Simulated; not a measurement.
`BC(O)O`. Charge 0, multiplicity 1.

```xyz
9

B     1.1066   -0.0931    0.1722
C    -0.4279   -0.2349    0.2855
O     0.0774    0.8070   -0.7685
O    -1.0977   -1.2342   -0.3219
H     1.6754    0.6005    0.9669
H     1.7042   -0.8628   -0.5157
H    -1.0138    0.3260    1.0155
H     0.0011    1.6937   -0.3989
H    -2.0254   -1.0022   -0.4350
```

(1) List the harmonic frequencies (cm⁻¹, unscaled) at PBE0-D4/def2-TZVP. (An estimate is asked.)

(2) Is this a minimum?

(3) Give the ideal-gas thermochemistry at 298.15 K and 1 bar (rigid rotor, harmonic oscillator; point group C1, symmetry number 1).

Results:

(1) The calculation gave: 328, 367, 449, 508, 637, 710, 796, 912, 973, 1008, 1049, 1164, 1200, 1277, 1318, 1482, 2570, 2667, 3101, 3817, 3839.

(2) Yes, all 21 modes are real.

(3) Zero-point energy 180.5 kJ/mol; H(298) − E = 195.0 kJ/mol; entropy 281.2 J/(mol·K), of which translation 159.9, rotation 99.3, vibration 22.0; G(298) − E = 111.2 kJ/mol.

Wall-clock times of runs on this molecule (9 atoms): PBE0-D4/def2-TZVP relaxation, 30 s; PBE0-D4/def2-TZVP vibrational analysis, 98 s. They ran on 2 threads of Arm Neoverse V1. The hosts were shared, so the times are rough. The program was a development build.
